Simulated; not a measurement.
Series TiCl3X: vertical IE (eV) at several levels, gas phase, relaxed structures. Singlets are spin-restricted. Names give formal oxidation states. The structures are stationary points that may keep the symmetry of their start. Remarks come from the PBE and PBE0 runs and from stability tests at other levels; not every state was tested. HOMO above LUMO (over both spins in singlets and doublets, within one spin in higher multiplets; at PBE or PBE0), or a gap under 0.15 eV within one spin, warns that the state may not be the lowest or that an electron is smeared out.

| species | state | geometry | PBE-D4/def2-TZVP | r2SCAN-D4/def2-TZVP | PBE0-D4/def2-TZVP | remarks |
| --- | --- | --- | --- | --- | --- | --- |
| TiFCl3 (TiCl3F) | singlet to doublet | PBE-D4/def2-SVP | 11.13 | 11.42 | 11.64 | – |
| Ti(OH)Cl3 (TiCl3OH) | singlet to doublet | r2SCAN-D4/def2-SVP | 10.63 | 10.91 | 11.13 | gap within one spin near zero at PBE or PBE0 (+1 doublet) |
| Ti(NH2)Cl3 (TiNCl3H2) | singlet to doublet | r2SCAN-D4/def2-SVP | 9.94 | 10.09 | 10.29 | – |
| Ti(NMeEt)Cl3 (C3H8Cl3NTi) | singlet to doublet | PBE0-D4/def2-SVP | 8.88 | 8.95 | 9.13 | – |

Q: Estimate the rows for TiHCl3 (singlet to doublet, PBE0-D4/def2-SVP geometry).

A: 
```tsv
species	state	geometry	PBE-D4/def2-TZVP	r2SCAN-D4/def2-TZVP	PBE0-D4/def2-TZVP
TiHCl3	singlet to doublet	PBE0-D4/def2-SVP	11.27	11.42	11.59
```

Over the 5 species that have every level, the mean is 10.37 at PBE-D4/def2-TZVP, 10.56 at r2SCAN-D4/def2-TZVP, 10.76 at PBE0-D4/def2-TZVP.

Run times: 49 timed runs behind this (inputs of 5 to 16 atoms) needed 1.4 to 84 s of wall time each (median 9.5 s), on 4 threads of Arm Neoverse V2. For example: PBE-D4/def2-SVP relaxation (5 atoms), 5.5 s; PBE0-D4/def2-SVP relaxation (2 runs, 5 to 16 atoms), 9 to 84 s each. The times give a sense of scale, and aren't a controlled comparison. The hosts were shared, and the program was a development build.
